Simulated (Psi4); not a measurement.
The Psi4 input:
```
memory 2 GB

molecule {
0 2
  C     0.83519170   -0.01173686   -0.93776301
  C     2.08474253   -0.17763721   -0.16953693
  C    -0.25450716    0.77739373   -0.46643008
  H     0.67704263   -0.66350502   -1.78253322
  H     2.08522732   -1.13752773    0.35804127
  Cl   -1.35014793   -0.28336693    0.71590498
  H     2.94854628   -0.18908383   -0.83515052
  H     2.20315945    0.61218429    0.56844018
  H     0.02373643    1.60046062    0.18458636
  H    -0.97775952    1.06659151   -1.22138880
}

set basis def2-svp
set reference uhf
set freeze_core true

energy('ccsd(t)')
print_variables()
```

Question: Give the SCF-reference <S^2> at the level Psi4 with CCSD(T)/def2-SVP.

Answer: 0.779

Question: What is the computed MP2 correlation energy (CCSD(T)/def2-SVP)?

Answer: -0.5335 Eh

Question: Predict the number of basis functions from CCSD(T)/def2-SVP.

Answer: 90

These values belong to the state on which the SCF converged, which isn't shown to be the lowest.
